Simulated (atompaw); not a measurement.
## Plane-wave convergence, PAW (atompaw) potential for Cu

atompaw 4.2.0.5 input, output lines left out:

```
Cu 29
GGA-PBE scalarrelativistic loggrid 1500 logderivrange -11 5 401
4 4 3 0 0 0
4 0 0
4 1 0
0 0 0
c
c
v
v
c
v
v
v
2
1.30 1.20 1.15 0.95
n
n
y
-0.65
n
custom rrkj vanderbiltortho besselshape
bessel
0.75
1.30
1.30
1.30
0.90
0.90
```

The pseudo-atom Hamiltonian at the reference potential is diagonalised in spherical Bessel functions j_l(qr) that vanish at 20 bohr, with q² up to the cutoff. All-electron valence levels (Ry): 3s -9.0640, 4s -0.8741, 3p -5.9383, 4p -0.4814, 3d -1.0039.

**Question.** How do the lowest levels (Ry) of each channel move with the cutoff, and are there ghosts?

**Answer.**

```
cutoff (Ry)     s #1     s #2     s #3     p #1     p #2     p #3     d #1     d #2     f #1    f #2  Σ f·Δε (mRy)
          8  -7.9507  -0.6815  -0.1892  -3.6791  -0.3465  -0.1150  -0.1716  -0.0613  -0.0461  0.0581       24102.8
         18  -8.8983  -0.7784  -0.2078  -5.5546  -0.4175  -0.1306  -0.1802  -0.0662  -0.0461  0.0581       10868.7
         35  -9.0486  -0.8374  -0.2190  -5.9211  -0.4441  -0.1361  -0.2032  -0.0777  -0.0461  0.0581        8139.1
         55  -9.0614  -0.8727  -0.2258  -5.9374  -0.4644  -0.1403  -0.4432  -0.1247  -0.0461  0.0581        5616.0
         90  -9.0620  -0.8739  -0.2261  -5.9382  -0.4809  -0.1438  -0.9422  -0.1445  -0.0461  0.0581         620.0
        140  -9.0634  -0.8740  -0.2261  -5.9383  -0.4813  -0.1439  -1.0024  -0.1457  -0.0461  0.0581          14.8
        230  -9.0637  -0.8741  -0.2261  -5.9383  -0.4813  -0.1439  -1.0037  -0.1457  -0.0461  0.0581           1.5
        400  -9.0638  -0.8741  -0.2261  -5.9383  -0.4814  -0.1439  -1.0038  -0.1457  -0.0461  0.0581           0.0
```

Result: no extra level below or beside the all-electron valence levels (s, p, d, f tested); 10 mRy is reached at 180 Ry and 1 mRy at 300 Ry.

The atompaw run behind this needed 2.8 s (wall time) on one thread (processor not recorded).
